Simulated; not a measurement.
Cost and result for the atomization energy of C$_{5}$H$_{4}$FN (`Fc1cccnc1`) (11 atoms, 11 bonds).

Z-matrix (Å, degrees):
```
C
C 1 1.378
C 1 1.384 2 120.6
F 1 1.335 2 120.0 3 180.0
C 2 1.385 1 117.1 3 -0.0
H 2 1.083 1 120.4 3 180.0
N 3 1.326 1 122.0 2 0.0
H 3 1.086 1 119.9 2 -180.0
C 5 1.387 2 118.9 1 0.0
H 5 1.083 2 120.7 1 -180.0
H 9 1.086 5 120.4 2 180.0
```

Charge 0, multiplicity 1. The structure was optimised at the PBE0-D4/def2-TZVP level. Program: an electronic-structure code. All runs use 4 threads of an AMD EPYC 7B13 on a shared host. Times are those of one run each, without the atoms' runs, and a repeat can differ threefold. Electronic energies, without spin–orbit coupling; frozen cores. CCSD(T)/CBS adds CCSD(T) − MP2 in def2-TZVPP to the MP2 limit, and its time is that of the two runs behind it. T1 = 0.012; the RHF reference is unstable towards UHF. HSE06 is the plane-wave form, built on full-range PBE exchange.

CCSD(T)/CBS is a level of theory with its own doubt, some kJ/mol a heavy atom from the limit and from the frozen cores, so smaller differences don't rank the functionals.

```csv
level,functions,wall time,atomization (kJ/mol),difference from CCSD(T)/CBS,per bond
LDA (SPW92)/def2-TZVPP,273,1.4 s,6156.0,960.5,87.3
PBE0-D4/def2-TZVPP,273,2.8 s,5318.6,123.1,11.2
BHLYP-D4/def2-TZVPP,273,3.1 s,5018.5,-177.0,-16.1
HSE06-D4/def2-TZVPP,273,3.2 s,5324.2,128.7,11.7
r2SCAN-D4/def2-TZVPP (with forces),273,4.5 s,5262.5,67.0,6.1
ωB97X-V/def2-TZVPP,273,7 s,5229.9,34.4,3.1
B2PLYP/def2-TZVPP,273,7 s,5189.3,-6.2,-0.6
PBE-QIDH/def2-TZVPP,273,7 s,5233.7,38.2,3.5
B97M-V/def2-TZVPP,273,7.5 s,5247.2,51.7,4.7
CCSD(T)/def2-SVP,118,9 s,4985.2,-210.3,-19.1
MP2/def2-QZVPP,519,27 s,5324.6,129.1,11.7
CCSD(T)/def2-TZVPP,273,3.7 min,5056.0,-139.5,-12.7
CCSD(T)/CBS(def2),–,4.2 min,5195.5,0.0,0.0
```

The D4 term adds +43.0 kJ/mol with B3LYP and +22.3 kJ/mol with PBE0; it sums over pairs of atoms, weighted by their polarisabilities, and B3LYP, whose exchange is more repulsive, gets the larger term. From PBE to PBE0 (25 % exact exchange), in def2-TZVPP and without D4, the atomization energy moves by −152.3 kJ/mol: exact exchange takes away binding that semilocal exchange gives to molecules. At CCSD(T), def2-SVP lies −210.3 kJ/mol from the extrapolated value and def2-TZVPP −139.6 kJ/mol: correlation converges slowly with the basis, and small sets miss more of it in the bonded molecule than in its fragments.

B3LYP here is the variant with VWN-RPA as its local correlation; programs differ in this.
